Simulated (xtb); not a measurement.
OZr, charge +2, singlet, geometry from GFN2-xTB of the parent state (such geometries of metal compounds can be far from the true shape) (a state made from the parent by changing its charge); xtb 6.7.1 with GFN1-xTB.

Input for xtb:
```
$ xtb mol.xyz --gfn 1 --chrg 2 --uhf 0 --json

# file mol.xyz
2

Zr    -0.00000000    -0.00000000    -0.29196683
O      0.00000000     0.00000000     1.45983413
```

Task: Write the output that xtb gives for this input, abridged.

Result: 
```
   ID    Z sym.   atoms
    1   40 Zr     1
    2    8 O      2

           -------------------------------------------------
          |                Calculation Setup                |
           -------------------------------------------------

           -------------------------------------------------
          |                 G F N 1 - x T B                 |
           -------------------------------------------------

          ...................................................
          :                      SETUP                      :
          :.................................................:
          :  # basis functions                  14          :
          :  # atomic orbitals                  13          :
          :  # shells                            5          :
          :  # electrons                         8          :
          :  # halogen bonds                     0          :
          :  max. iterations                   250          :
          :  Hamiltonian                  GFN1-xTB          :
          :  restarted?                      false          :
          :  GBSA solvation                  false          :
          :  PC potential                    false          :
          :  electronic temp.          300.0000000     K    :
          :  accuracy                    1.0000000          :
          :  -> integral cutoff          0.2500000E+02      :
          :  -> integral neglect         0.1000000E-07      :
          :  -> SCF convergence          0.1000000E-05 Eh   :
          :  -> wf. convergence          0.2000000E-04 e    :
          :  Broyden damping             0.4000000          :
          :  net charge                          2          :
          :  unpaired electrons                  0          :
          ...................................................

 iter      E             dE          RMSdq      gap      omega  full diag
   1     -4.7824538 -0.478245E+01  0.866E+00    3.20       0.0  T
   2     -4.4205695  0.361884E+00  0.110E+01    1.46       1.0  T
   3     -4.6844757 -0.263906E+00  0.760E+00    3.97       1.0  T
   4     -4.7928279 -0.108352E+00  0.273E+00    3.07       1.0  T
   5     -4.8069100 -0.140821E-01  0.166E+00    2.87       1.0  T
   6     -4.8130953 -0.618530E-02  0.650E-01    2.72       1.0  T
   7     -4.8142477 -0.115244E-02  0.103E-02    2.63       6.8  T
   8     -4.8142478 -0.122857E-06  0.705E-03    2.63      10.0  T
[...]
         :: total energy              -4.777206114767 Eh    ::
[...]
           -------------------------------------------------

    * Orbital Energies and Occupations

         #    Occupation            Energy/Eh            Energy/eV
      -------------------------------------------------------------
         1        2.0000           -1.2264252             -33.3727
         2        2.0000           -0.9928915             -27.0180
         3        2.0000           -0.9928915             -27.0180
         4        2.0000           -0.9925323             -27.0082 (HOMO)
         5                         -0.8960717             -24.3834 (LUMO)
         6                         -0.8960717             -24.3834
         7                         -0.8704159             -23.6852
         8                         -0.8704159             -23.6852
         9                         -0.8618385             -23.4518
        10                         -0.7290448             -19.8383
        11                         -0.6827811             -18.5794
        12                         -0.6827811             -18.5794
        13                         -0.1926871              -5.2433
      -------------------------------------------------------------
                  HL-Gap            0.0964606 Eh            2.6248 eV
             Fermi-level           -0.9443020 Eh          -25.6958 eV

  Mulliken/CM5 charges         n(s)   n(p)   n(d)
     1Zr    2.25895  2.55523   0.245  0.552  0.945
     2O    -0.25895 -0.55523   1.616  4.643  0.000

Wiberg/Mayer (AO) data.
largest (>0.10) Wiberg bond orders for each atom

 ---------------------------------------------------------------------------
     #   Z sym  total        # sym  WBO       # sym  WBO       # sym  WBO
 ---------------------------------------------------------------------------
     1  40 Zr   2.720 --     2 O    2.720
     2   8 O    2.720 --     1 Zr   2.720
 ---------------------------------------------------------------------------

Topologies differ in total number of bonds
Writing topology from bond orders to xtbtopo.mol

 dipole moment from electron density (au)
     X       Y       Z
  -0.0000   0.0000  -3.9537  total (Debye):   10.049

           -------------------------------------------------
          | TOTAL ENERGY               -4.777206114767 Eh   |
          | GRADIENT NORM               0.027514596807 Eh/α |
          | HOMO-LUMO GAP               2.624826707605 eV   |
           -------------------------------------------------

normal termination of xtb
```
